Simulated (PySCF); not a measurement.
BCl, charge +1, doublet, geometry from GFN2-xTB (the spin is typed, not shown lowest); B3LYP/6-31G, IEF-PCM(water) (PySCF).

Starting point, a job that works:

Input for PySCF:
```python
from pyscf import gto, scf, dft, solvent

mol = gto.Mole()
mol.atom = '''
    B    -0.00000000   -0.00000000   -1.16598772
    Cl    0.00000000    0.00000000    0.34293756
'''
mol.basis = '6-31g'
mol.charge = 1
mol.spin = 1
mol.verbose = 3
mol.build()

mf = dft.UKS(mol)
mf.xc = 'b3lyp'
mf = mf.PCM()
mf.with_solvent.method = 'IEF-PCM'
mf.with_solvent.eps = 78.3553
mf.kernel()
```

It converges to -484.66602 Eh.

Edit:
```diff
 mf.xc = 'b3lyp'
-mf = mf.PCM()
-mf.with_solvent.method = 'IEF-PCM'
-mf.with_solvent.eps = 78.3553
+mf.PCM()
 mf.kernel()
```

Q: Predict the outcome of the edited job.

A: mf.PCM() returns a new object, which wasn't kept. The run ends without an error, but with the wrong result: -484.56057 Eh against -484.66602 Eh for the correct input (66.2 kcal/mol).

Edit:
```diff
 mf.with_solvent.method = 'IEF-PCM'
-mf.with_solvent.eps = 78.3553
+mf.with_solvent.eps = 'water'
 mf.kernel()
```

Q: What happens when this is run?

A: Eps was given the solvent's name. The run stops with an error: `TypeError: unsupported operand type(s) for -: 'str' and 'float'`.
